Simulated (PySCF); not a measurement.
## XPS shifts beside NMR shieldings

Compound: C3H6GeO3.
Cartesian coordinates in Å at the PBE0-D3(BJ)/def2-SVP level; atoms count from 1:
```
atom  x, y, z in Å
C1    -1.880    0.266    0.731
C2    -1.355   -0.443   -0.483
O3    -2.006   -0.647   -1.475
Ge4    0.565   -1.045   -0.438
C5     1.625    0.600   -0.041
O6     1.254    1.444    0.734
O7     2.779    0.684   -0.707
H8    -1.186    1.074    1.015
H9    -1.907   -0.439    1.578
H10   -2.890    0.655    0.538
H11    0.833   -2.000    0.741
H12    0.968   -1.681   -1.772
H13    3.205    1.516   -0.431
```

Binding energies: delta-SCF UKS SCAN, pcX-2 on the ionised atom, pcseg-1 elsewhere, spin-free X2C (PySCF 2.14.0). Shieldings: GIAO PBE0/pcSseg-1, non-relativistic, same geometry.

| atom | isotropic shielding (ppm) |
| --- | --- |
| C1 | 143.9 |
| C2 | -44.8 |
| C5 | -0.1 |

Task: What are the C 1s binding energies of these atoms?

Result: 
```
atom                       environment  C 1s (eV)  isotropic shielding (ppm)
  C1  methyl carbon next to a carbonyl     291.03                      143.9
  C2                   carbonyl carbon     293.16                      -44.8
  C5                   carbonyl carbon     294.37                       -0.1
```

Task: Among the listed atoms, is the one with the highest binding energy also the least shielded?

Result: No. The highest binding energy is at C5 (294.37 eV, shielding -0.1 ppm), the lowest shielding at C2 (-44.8 ppm, 293.16 eV).

By binding energy: C1 < C2 < C5. By shielding: C2 < C5 < C1.

Spin contamination (⟨S²⟩ against 0.75 for a pure doublet) is marked for C 1s of C5 (0.92), which makes this value less certain. Isolated species at its PBE0-D3(BJ)/def2-SVP geometry (one conformer only).

Run times: of two timed runs behind this (inputs of 13 atoms), the shorter needed 20 s of wall time and the longer 46 s, on one thread of Arm Neoverse V2. Of these: PBE0/pcSseg-1 NMR shielding, 20 s. The hosts were shared with other jobs.
